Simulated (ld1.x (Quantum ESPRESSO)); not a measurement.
PBE TM semilocal dataset for actinium (Ac), scalar-relativistic all-electron reference.

The input file (ld1.x (Quantum ESPRESSO) 7.5):

```
&input
   title='Ac', zed=89., rel=1, dft='PBE', iswitch=3,
   config='[Rn] 5f-2 6d1 7s2 7p0',
   nld=4, rlderiv=4.55, eminld=-5.0, emaxld=5.0, deld=0.02
 /
 &inputp
   pseudotype=1, tm=.true., lloc=2,
   nlcc=.false.,
   file_pseudopw='Ac.pp', file_wfcaegen='ae.wfc', file_wfcncgen='nc.wfc'
 /
4
6S  1  0   2.00   0.00  1.45  1.45  0.0
6P  2  1   6.00   0.00  3.20  3.20  0.0
5F  4  3  -2.00   0.45  4.15  4.15  0.0
6D  3  2   1.00   0.00  4.20  4.20  0.0
 &test
   configts(1)='6s2 6p6 6d1 7s2 7p0'
 /
```

Command:

```bash
ld1.x < Ac.in > Ac.out
```

The program printed (shortened: banner, matrices, multipoles, cross overlaps and the repeated all-electron block are left out):

```
[... start of the log left out ...]

     Computing logarithmic derivative in   4.56142
     Computing the partial wave expansion
     R is outside the sphere for l=    0 j= 0.00
     R is outside the sphere for l=    1 j= 0.00
       no projector for channel:   2
     R is outside the sphere for l=    3 j= 0.00

     ---------------------- Testing the pseudopotential ----------------------

     Ac
     scalar relativistic calculation

     atomic number is 89.00   valence charge is 11.00
     dft =PBE   lsd =0 sic =0 latt =0  beta=0.20 tr2=1.0E-14
     mesh =1289 r(mesh) = 100.62127 xmin = -7.00 dx = 0.01250

     n l     nl             e AE (Ry)        e PS (Ry)    De AE-PS (Ry)
     1 0     6S   1( 2.00)       -2.98315       -1.70090       -1.28226  !
     2 1     6P   1( 6.00)       -1.47887       -0.24435       -1.23453  !
     3 2     6D   1( 1.00)       -0.16552       -0.00000       -0.16552  !
     2 0     7S   1( 2.00)       -0.28994       -0.00000       -0.28994  !
     3 1     7P   1( 0.00)       -0.08705       -0.08705        0.00000

     eps = 7.0E-04  iter =201

     Etot =  -51407.762214 Ry,  -25703.881107 Ha, -699438.236825 eV
     Etotps =   -50.845644 Ry,     -25.422822 Ha,    -691.790230 eV

     Ekin =      11.660102 Ry,       5.830051 Ha,     158.643763 eV
     Encl =     -97.679904 Ry,     -48.839952 Ha,   -1329.002797 eV
     Ehrt =      48.341735 Ry,      24.170868 Ha,     657.722813 eV
     Ecxc =      -7.971383 Ry,      -3.985692 Ha,    -108.456193 eV
     Epseu=      -5.196194 Ry,      -2.598097 Ha,     -70.697816 eV

     ---------------------- End of pseudopotential test ----------------------
```

The run took about 2 s on one core of a shared server CPU.
